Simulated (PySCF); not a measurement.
# A survey of 17O NMR shifts

- geometry from PBE0-D3(BJ)/def2-SVP
- shieldings: GIAO PBE0/pcSseg-1
- code: PySCF 2.14
- non-relativistic Hamiltonian, in vacuum, one conformer, one averaged value for each set of equivalent atoms

Shieldings were converted by a linear fit to measured shifts: 17O: δ = 264.06 − 0.892σ (rms 13.4 ppm, 147 shifts, 14.2 ppm with the 1 outlier that the fit left out vs liquid water, solution or neat liquid). A few per cent of atoms miss by over 2 rms, more outside the fitted compound classes.

**Question.** Give the 17O shifts of `CO[C@@H]1[SiH2][C@H]1F`, `[SiH3][Se][SiH2][O][GeH3]`, `[BH2-]1OC=CC(c2ccccc2)=[O+]1`, `F[C@@H]1CCO[SiH2]1`, `F[C@@H]1C[C@@H]1O[SiH3]`.

**Answer.** 
| compound | environment | δ (ppm) |
| --- | --- | --- |
| CO[C@@H]1[SiH2][C@H]1F | ether oxygen | -18.3 |
| [SiH3][Se][SiH2][O][GeH3] | oxygen bonded to Ge, Si | -12.4 |
| [BH2-:1]1[O:2][CH:3]=[CH:4][C:5]([c:6]2[cH:7][cH:8][cH:9][cH:10][cH:11]2)=[O+:12]1 | O2: oxygen bonded to C, B, in a 6-membered ring | 215.6 |
| [BH2-:1]1[O:2][CH:3]=[CH:4][C:5]([c:6]2[cH:7][cH:8][cH:9][cH:10][cH:11]2)=[O+:12]1 | O12: donor oxygen of a Lewis adduct | 193.7 |
| F[C@@H]1CCO[SiH2]1 | oxygen bonded to C, Si, in a 5-membered ring | -8.8 |
| F[C@@H]1C[C@@H]1O[SiH3] | oxygen bonded to C, Si | -33.1 |

**Question.** Match the shifts 254.9, 16.0, -15.6 ppm to `[SiH3]c1ccco1`, `F[C@@H]1C[C@H]1O[SiH3]`, `C/C(F)=C\O[SiH3]`.

**Answer.** 254.9: [SiH3]c1ccco1 (aromatic ring oxygen); 16.0: C/C(F)=C\O[SiH3] (oxygen bonded to C, Si); -15.6: F[C@@H]1C[C@H]1O[SiH3] (oxygen bonded to C, Si).

Relativistic effects, spin–orbit coupling among them, are left out; they matter for the fourth-row atoms present and their neighbours.

Timing: 8 timed runs behind this (PBE0/pcSseg-1 NMR shielding; inputs of 12 to 21 atoms) needed 8.7 to 63 s of wall time each (median 18 s), on one thread of various Arm Neoverse processors (where recorded). Some hosts were shared, so the times are rough.
